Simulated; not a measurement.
All-electron atom: Yb3+ in [Kr] 4d10 4f13 5s1.5 5p6 6s0.5 (fractional occupations, a model configuration).

All-electron calculation, Dirac Kohn-Sham, PBEsol, spin-unpolarised, spherical densities, finite nucleus; open shells fill j = l - 1/2 first; Fermi nuclear charge, rms radius 5.3108 fm. Program: a radial shooting solver on a logarithmic mesh with Libxc functionals.

Energy parts (eV):
part                      energy
total                 -382785.70
kinetic                425096.75
electron-nucleus      -948146.30
Hartree                148126.30
exchange-correlation    -7862.44

Orbitals (lengths in bohr, moments of r in powers of bohr; <r^-3> diverges for s and p1/2; r(max) is where P^2 peaks; r(90%) holds 90 % of the orbital's charge):
| orbital | occ. | eigenvalue (eV) | <r^4> | <r^-3> | r(max) | r(90%) |
|---|---|---|---|---|---|---|
| 1s1/2 | 2 | -61163.91 | 7.567e-07 | - | 0.01237 | 0.0357 |
| 2s1/2 | 2 | -10388.54 | 0.0001158 | - | 0.07079 | 0.129 |
| 2p1/2 | 2 | -9912.871 | 0.00007043 | - | 0.05297 | 0.114 |
| 2p3/2 | 4 | -8866.515 | 0.00009815 | 13460 | 0.05939 | 0.124 |
| 3s1/2 | 2 | -2370.716 | 0.004351 | - | 0.1998 | 0.318 |
| 3p1/2 | 2 | -2160.368 | 0.003880 | - | 0.1875 | 0.310 |
| 3p3/2 | 4 | -1938.325 | 0.004966 | 2973 | 0.2008 | 0.329 |
| 3d3/2 | 4 | -1579.450 | 0.003447 | 509.2 | 0.1581 | 0.302 |
| 3d5/2 | 6 | -1530.922 | 0.003718 | 441.2 | 0.1618 | 0.307 |
| 4s1/2 | 2 | -496.4800 | 0.1053 | - | 0.4556 | 0.701 |
| 4p1/2 | 2 | -411.3105 | 0.1172 | - | 0.4568 | 0.722 |
| 4p3/2 | 4 | -360.8829 | 0.1507 | 675.2 | 0.4852 | 0.768 |
| 4d3/2 | 4 | -220.5871 | 0.2050 | 99.63 | 0.4857 | 0.831 |
| 4d5/2 | 6 | -211.3853 | 0.2225 | 84.66 | 0.4949 | 0.848 |
| 5s1/2 | 1.5 | -88.9753 | 3.609 | - | 1.060 | 1.70 |
| 5p1/2 | 2 | -64.9753 | 5.716 | - | 1.148 | 1.91 |
| 5p3/2 | 4 | -58.1103 | 7.592 | 90.69 | 1.231 | 2.05 |
| 4f5/2 | 6 | -40.4394 | 1.188 | 13.46 | 0.4776 | 1.23 |
| 4f7/2 | 7 | -39.0326 | 1.294 | 12.84 | 0.4829 | 1.25 |
| 5d3/2 | 0 | -27.4343 | 32.76 | 6.962 | 1.608 | 2.97 |
| 5d5/2 | 0 | -26.8056 | 35.57 | 5.863 | 1.645 | 3.03 |
| 6s1/2 | 0.5 | -25.3708 | 117.7 | - | 2.614 | 4.06 |
| 6p1/2 | 0 | -19.8271 | 212.6 | - | 3.026 | 4.72 |
| 6p3/2 | 0 | -18.7221 | 260.4 | 15.04 | 3.211 | 4.96 |

The highest occupied level is 6s1/2 at -25.371 eV. The configuration is held as typed, so some empty levels lie below it. The electron density at the nucleus is 1.025e+06 e/bohr^3. The density falls to 0.001 e/bohr^3 at r = 3.57 bohr. Summed over all electrons, <r^2> = 35.52 bohr^2, which gives a Langevin (diamagnetic) susceptibility term of -28.1 x 10^-6 cm^3/mol.

Cost: the run behind this took 0.17 s on one thread (processor not recorded).
